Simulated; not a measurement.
Values are calculated unless marked as measured or tabulated.
Initial-state core-level shifts of neutral mendelevium when its valence configuration changes from [Rn] 5f13 7s2. Level of theory: Dirac Kohn-Sham, PBE, spin-unpolarised, spherical densities, finite nucleus; open shells are shared between the two j in proportion to 2j + 1; Fermi nuclear charge, rms radius 5.89 fm (estimated from 0.836 A^(1/3) + 0.57 fm) (a radial shooting solver on a logarithmic mesh with Libxc functionals). Shifts are changes of the shell-averaged eigenvalues in eV (positive: less bound); the change of the density at the nucleus, which sets a Mossbauer isomer shift, is in e/bohr^3, on a base of 1.328e+07.

| valence | 3p | 3d | 4s | 4p | density at nucleus |
|---|---|---|---|---|---|
| 5f13 7s1.5 7p0.5 | -0.971 | -0.971 | -0.972 | -0.973 | -111 |
| 5f12 7s2 7p1 | -8.779 | -8.777 | -8.758 | -8.752 | +407 |
| 5f13 6d1 7s1 | -0.284 | -0.281 | -0.283 | -0.282 | -269 |
| 5f12 6d1 7s2 | -6.252 | -6.245 | -6.230 | -6.222 | +306 |
| 5f13 7s1 7p1 | -1.865 | -1.865 | -1.868 | -1.868 | -238 |
| 5f11 6d1 7s2 7p1 | -15.277 | -15.265 | -15.204 | -15.184 | +738 |
| 5f13 6d0.5 7s1.5 | -0.157 | -0.156 | -0.157 | -0.156 | -134 |
| 5f11 6d2 7s2 | -12.512 | -12.495 | -12.440 | -12.419 | +623 |

Time and hardware: 9 timed runs behind this took 0.3 to 0.39 s of wall time each (median 0.36 s), on one thread of Intel Xeon Platinum 8259CL. The hosts were shared, so the times are rough.
